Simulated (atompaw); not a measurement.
## Pseudopotential generation for Li (Z = 3): PAW (atompaw), LDA (PW92), non-relativistic.

```
Element                 : Li
Generator               : atompaw 4.2.0.5
Type                    : PAW
Functional              : LDA (PW92)
Relativity              : non-relativistic
Frozen core             : none
Valence charge          : 3
Reference configuration : 1s2 2s0 2p0 (charge +1)
Partial waves           : 1s (bound): rc 0.70 bohr; 2s (bound, empty): rc 1.10 bohr; 2p (bound, empty): rc 3.00 bohr; 2p channel at 3.7 Ry: rc 3.00 bohr; 3d channel at 0.1 Ry: rc 3.00 bohr
Local potential         : bessel scheme, radius 2.15 bohr
Core correction         : none
Augmentation charge     : sinc compensation charge, radius 2.50 bohr; PAW radius 3.00 bohr; waves and projectors: custom polynom2 7 10 vanderbiltortho
```

All-electron outer shells of the reference configuration (LDA (PW92), non-relativistic, ld1.x):

```csv
shell,level (eV),outermost node (bohr),outermost maximum (bohr)
1s,-59.59,–,0.36
2s,-6.53,0.82,2.62
2p,-4.57,–,2.62
```

What the tests gave:

* Lowest eigenvalue of the overlap operator: 0.24 (s channel)
* Overlap eigenvalues printed by atompaw (projector basis): 0.0643, 0.224, 457, 1.22e+04, 6.13e+05
* Share of each valence orbital outside the PAW sphere: 1s 0 %, 2s 52 %, 2p 56 %

A Bessel basis up to 400 Ry misses an occupied level by 1.16 Ry, so cutoffs and ghosts were not judged.

Generation and tests took about 0.55 s on one core of a shared server CPU.
